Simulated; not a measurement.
Cu(cat)(dadH) (C₈H₈CuN₂O₂). The state is a quartet with charge 0. Geometry r2SCAN-D4/def2-SVP; atoms count from 1.

Cartesian coordinates in Å:
```
Cu -0.4156 0.0566 1.2325
O -1.0985 -0.5370 -0.5199
C -0.2260 -0.3536 -1.4419
C -0.4366 -0.6853 -2.8100
C 0.5670 -0.4480 -3.7285
C 1.8144 0.1237 -3.3342
C 2.0650 0.4635 -2.0193
C 1.0612 0.2398 -1.0351
O 1.2038 0.5226 0.2078
H -1.3969 -1.1221 -3.0968
H 0.4107 -0.7020 -4.7811
H 2.5822 0.2943 -4.0947
H 3.0150 0.9017 -1.7020
N 0.2435 0.6413 2.9651
C -0.6468 0.4578 3.9397
C -1.8789 -0.1137 3.5504
N -2.0037 -0.4017 2.2553
H 1.1396 1.0519 3.2142
H -0.4385 0.7316 4.9812
H -2.6819 -0.3065 4.2724
H -2.8791 -0.8151 1.9449
```

Single mean-field runs in def2-TZVP are fitted with def2-universal-jkfit.

Estimate the Mulliken populations from the PBE0/def2-TZVP orbitals of the program.


```tsv
atom	charge (e)	spin (α − β)	d electrons
Cu1	0.17	0.65	9.43
O2	-0.37	0.28	–
C3	0.33	0.17	–
C4	-0.24	-0.01	–
C5	-0.08	0.14	–
C6	-0.08	0.14	–
C7	-0.24	-0.01	–
C8	0.33	0.17	–
O9	-0.37	0.28	–
H10	0.12	0.00	–
H11	0.13	-0.01	–
H12	0.13	-0.01	–
H13	0.12	0.00	–
N14	-0.27	0.43	–
C15	-0.04	0.20	–
C16	-0.04	0.20	–
N17	-0.27	0.43	–
H18	0.22	-0.01	–
H19	0.12	-0.01	–
H20	0.12	-0.01	–
H21	0.22	-0.01	–
```
Mulliken values depend strongly on the basis.

Where does the spin sit?

Summed by element: Cu 0.65, O 0.56, C 0.98, H -0.06, N 0.86, of 3 unpaired in all. Largest on single atoms: Cu1 0.65, N14 0.43, N17 0.43.

And the Mayer bond orders between heavy atoms (over 0.3)?

Cu1–O2 0.56 (1.97 Å); Cu1–O9 0.56 (1.97 Å); Cu1–N14 0.70 (1.94 Å); Cu1–N17 0.70 (1.94 Å); O2–C3 1.39 (1.28 Å); C3–C4 1.29 (1.42 Å); C3–C8 1.05 (1.47 Å); C4–C5 1.56 (1.38 Å); C5–C6 1.25 (1.43 Å); C6–C7 1.56 (1.38 Å); C7–C8 1.29 (1.42 Å); C8–O9 1.39 (1.28 Å); N14–C15 1.54 (1.33 Å); C15–C16 1.40 (1.41 Å); C16–N17 1.54 (1.33 Å).
